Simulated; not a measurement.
C14H16Cr²⁺, that is [Cr(C6H5Me)2]+ with one electron fewer. Total charge 2; triplet. Geometry PBE-D4/def2-SVP, that of the charge +1 doublet; atoms count from 1.

```
atom    x (Å)    y (Å)    z (Å)
 Cr1   0.1212  -0.0525  -0.1421
  C2  -0.9709  -1.8989   0.1728
  C3  -0.8719  -2.9612   1.2300
  C4  -1.8354  -0.7671   0.3402
  C5  -1.9323   0.2447  -0.6638
  C6  -1.1538   0.1471  -1.8542
  C7  -0.2796  -0.9669  -2.0334
  C8  -0.1910  -1.9764  -1.0275
  H9  -1.6181  -3.7579   1.0224
 H10   0.1259  -3.4401   1.2417
 H11  -1.0893  -2.5615   2.2389
 H12  -2.3868  -0.6473   1.2840
 H13  -2.5564   1.1319  -0.4865
 H14  -1.1770   0.9564  -2.5974
 H15   0.3752  -1.0154  -2.9148
 H16   0.5327  -2.7960  -1.1457
 C17   0.6964   2.0178   0.1488
 C18   0.0664   3.3101  -0.2858
 C19   0.3494   1.4103   1.4005
 C20   0.9473   0.1816   1.8175
 C21   1.8996  -0.4701   0.9801
 C22   2.2492   0.1141  -0.2744
 C23   1.6507   1.3446  -0.6826
 H24   0.6839   4.1605   0.0749
 H25   0.0077   3.3904  -1.3882
 H26  -0.9484   3.4377   0.1372
 H27  -0.4344   1.8685   2.0209
 H28   0.6214  -0.2944   2.7531
 H29   2.3111  -1.4475   1.2682
 H30   2.9290  -0.4152  -0.9567
 H31   1.8779   1.7526  -1.6783
```

Single mean-field runs in def2-TZVP are fitted with def2-universal-jkfit.

Q: Estimate the Mulliken populations of the heavy atoms from the PBE0/def2-TZVP orbitals of the program.

A: 
| atom | charge (e) | spin (α − β) | d electrons |
| --- | --- | --- | --- |
| Cr1 | -0.01 | 2.29 | 4.76 |
| C2 | 0.21 | -0.01 | – |
| C3 | -0.46 | 0.01 | – |
| C4 | -0.08 | -0.01 | – |
| C5 | -0.08 | -0.08 | – |
| C6 | -0.05 | -0.01 | – |
| C7 | -0.05 | 0.01 | – |
| C8 | -0.11 | -0.09 | – |
| C17 | 0.21 | -0.01 | – |
| C18 | -0.46 | 0.01 | – |
| C19 | -0.08 | -0.01 | – |
| C20 | -0.08 | -0.08 | – |
| C21 | -0.05 | -0.01 | – |
| C22 | -0.05 | 0.01 | – |
| C23 | -0.11 | -0.09 | – |
Mulliken values depend strongly on the basis.

Q: Where does the spin sit?

A: Summed by element: Cr 2.29, C -0.35, H 0.06, of 2 unpaired in all. Largest on single atoms: Cr1 2.29, C23 -0.09, C8 -0.09.

Q: And the Mayer bond orders between heavy atoms (over 0.3)?

A: Cr1–C2 0.33 (2.17 Å); Cr1–C4 0.40 (2.14 Å); Cr1–C5 0.44 (2.14 Å); Cr1–C6 0.40 (2.14 Å); Cr1–C7 0.38 (2.14 Å); Cr1–C8 0.46 (2.14 Å); Cr1–C17 0.33 (2.17 Å); Cr1–C19 0.40 (2.14 Å); Cr1–C20 0.44 (2.14 Å); Cr1–C21 0.40 (2.14 Å); Cr1–C22 0.38 (2.14 Å); Cr1–C23 0.46 (2.14 Å); C2–C3 1.03 (1.50 Å); C2–C4 1.14 (1.43 Å); C2–C8 1.07 (1.43 Å); C4–C5 1.16 (1.43 Å); C5–C6 1.13 (1.43 Å); C6–C7 1.19 (1.43 Å); C7–C8 1.17 (1.43 Å); C17–C18 1.03 (1.50 Å); C17–C19 1.14 (1.43 Å); C17–C23 1.07 (1.43 Å); C19–C20 1.16 (1.43 Å); C20–C21 1.13 (1.43 Å); C21–C22 1.19 (1.43 Å); C22–C23 1.17 (1.43 Å).
